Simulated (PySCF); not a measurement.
C4H4FNSe.
SMILES: `N#C[C@]1(F)CC[Se]1`

Level: PBE0/def2-SVPD in PySCF, non-relativistic, on one gas-phase PBE0-D3(BJ)/def2-SVP geometry that isn't relaxed in the solvent. The solvent is an IEF-PCM continuum (van der Waals radii × 1.2), and excitations are vertical TDDFT with non-equilibrium linear response and a frozen core. Specific hydrogen bonds and non-electrostatic terms are outside this model. Spin–orbit coupling is left out although an atom past zinc is present.

Gas-phase singlets (H = HOMO, L = LUMO):

```csv
state,E (eV),λ (nm),f,leading configuration
S1,3.816,325,0.001,H→L 98%
S2,5.413,229,0.003,H→L+1 96%
S3,5.703,217,0.013,H→L+2 77%
S4,6.022,206,0.094,H-1→L 73%
S5,6.434,193,0.035,H→L+3 96%
```

How does the list change in tetrahydrofuran (ε = 7.426)?

| state | E (eV) | λ (nm) | f | leading configuration | change by rank (eV) |
| --- | --- | --- | --- | --- | --- |
| S1 | 3.853 | 322 | 0.003 | H→L 98% | +0.037 |
| S2 | 5.323 | 233 | 0.005 | H→L+1 96% | -0.090 |
| S3 | 5.588 | 222 | 0.027 | H→L+2 86% | -0.115 |
| S4 | 5.955 | 208 | 0.122 | H-1→L 84% | -0.067 |
| S5 | 6.482 | 191 | 0.068 | H→L+3 97% | +0.048 |

What are the lowest 5 singlets in methanol (ε = 32.61)?

```csv
state,E (eV),λ (nm),f,leading configuration,change by rank (eV)
S1,3.868,321,0.003,H→L 98%,+0.052
S2,5.306,234,0.006,H→L+1 96%,-0.107
S3,5.576,222,0.026,H→L+2 86%,-0.127
S4,5.951,208,0.115,H-1→L 84%,-0.071
S5,6.499,191,0.068,H→L+3 97%,+0.065
```

The ground-state energy changes by -0.284 eV from gas to methanol. By how much does the total energy of gas-phase S1 change?

E(S1) = E(S0) + excitation energy, so it changes by -0.284 + 0.052 = -0.232 eV: it is lowered less than the ground state, which is what a blue shift means. This is the vertical state, with the slow part of the continuum still set for S0.

How do the frontier levels move from gas to methanol?

```tsv
orbital	gas (eV)	solvent (eV)	change (eV)
LUMO+2	-0.18	-0.09	+0.09
LUMO+1	-0.50	-0.46	+0.04
LUMO	-1.72	-1.50	+0.22
HOMO	-7.17	-6.99	+0.18
HOMO-1	-8.93	-8.71	+0.22
HOMO-2	-9.98	-9.78	+0.20
HOMO-3	-10.19	-10.14	+0.05
```

The HOMO–LUMO gap goes from 5.45 to 5.49 eV. Rows go by rank; for HOMO-3 and HOMO-2 the atom shares or the degeneracy differ between the runs, so the row needn't follow one orbital.

Cost: about 40 s of CPU time on one thread; the machine was shared, so the figure is rough. This is the whole response run at PBE0/def2-SVPD in methanol, SCF included.
